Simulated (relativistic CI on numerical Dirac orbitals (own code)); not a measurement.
**Sensitivity of the levels of Fr³⁺ to α and to the nuclear radius**

Computed by Dirac-Coulomb-Breit CI, separate exchange-only KLI orbitals for each configuration, valence Slater integrals scaled by 0.85, P86 correlation energy added to each configuration, derivatives by finite differences, QED left out (own radial code, finite nucleus).

Configuration list (outside the closed core [Xe] 4f14 5d10): 6s2.6p4, 6s2.6p3.6d, 6s.6p5, 6p6, 6s2.6p3.6f, 6s2.6p3.7s, 6s2.6p2.6d2, 6s2.6p.6d3, 6s2.6p.6d2.6f, 6s2.6p.6d2.7s. The list is cut by size and lacks configurations that can hold low levels.

With x = (α/α₀)² − 1 an excitation energy changes as ω = ω₀ + qx; K = 2q/ω₀ is the relative enhancement. Terms are leading LS components, so labels can repeat. The field-shift factor is F = δν/δ⟨r²⟩ for the transition from the lowest level.

Lowest level 6s2.6p4 3P_2.

| Level | ω₀ (cm⁻¹) | q (cm⁻¹) | K | F (GHz/fm²) |
| --- | --- | --- | --- | --- |
| 6s2.6p4 1S_0 | 10099.5 | 2565 | 0.508 | -3.51 |
| 6s2.6p4 3P_1 | 40599.1 | 60940 | 3 | -21.8 |
| 6s2.6p4 1D_2 | 47960.6 | 59900 | 2.5 | -21 |
| 6s2.6p4 3P_0 | 93124.7 | 123100 | 2.64 | -47.6 |
| 6s2.6p3.6d 3D°_2 | 129226.8 | 1950 | 0.0302 | 11.5 |
| 6s2.6p3.6d 5D°_1 | 130850.7 | 6803 | 0.104 | 1.53 |
| 6s2.6p3.6d 5D°_3 | 131373.3 | 2535 | 0.0386 | 17.1 |
| 6s2.6p3.6d 5D°_0 | 132383.9 | 3562 | 0.0538 | 16.1 |
| 6s2.6p3.6d 3P°_2 | 133449.3 | 17350 | 0.26 | -30.3 |
| 6s2.6p3.6d 5D°_4 | 133709.1 | 3697 | 0.0553 | 18.2 |
| 6s2.6p3.7s 5S°_2 | 140379.7 | -27060 | -0.385 | 92.1 |
| 6s2.6p3.7s 3S°_1 | 140634.3 | -19390 | -0.276 | 71.9 |
| 6s2.6p3.6d 3D°_3 | 149025.1 | 5682 | 0.0763 | 17.5 |
| 6s2.6p3.6d 3D°_1 | 153483.5 | 7541 | 0.0983 | 8.74 |
| 6s.6p5 3P°_2 | 155394.1 | 70200 | 0.903 | -132 |
| 6s2.6p3.6d 3D°_1 | 162260.0 | 66280 | 0.817 | -70.5 |
| 6s2.6p3.6d 1S°_0 | 168365.4 | 60480 | 0.718 | -15.1 |
| 6s2.6p3.6d 3F°_2 | 168846.7 | 59150 | 0.701 | -8.23 |
| 6s2.6p3.6d 3F°_3 | 169818.5 | 60630 | 0.714 | -2.65 |
| 6s2.6p3.6d 3D°_1 | 171407.7 | 65340 | 0.762 | -54.4 |
| 6s2.6p3.6d 5D°_4 | 171529.0 | 59980 | 0.699 | -1.97 |
| 6s2.6p3.6d 3D°_3 | 172863.1 | 61500 | 0.712 | -3.46 |
| 6s2.6p3.6d 3D°_1 | 176047.3 | 64700 | 0.735 | -21.8 |

Correlation outside the listed configurations is missing or only estimated: errors of thousands of cm⁻¹ between configurations and terms are usual at this charge. Rates and lifetimes follow the computed energies and can be off by large factors. The fine structure of a lone outer electron comes out too small, for d and f at times inverted, and misplaced configurations move strength between like terms.
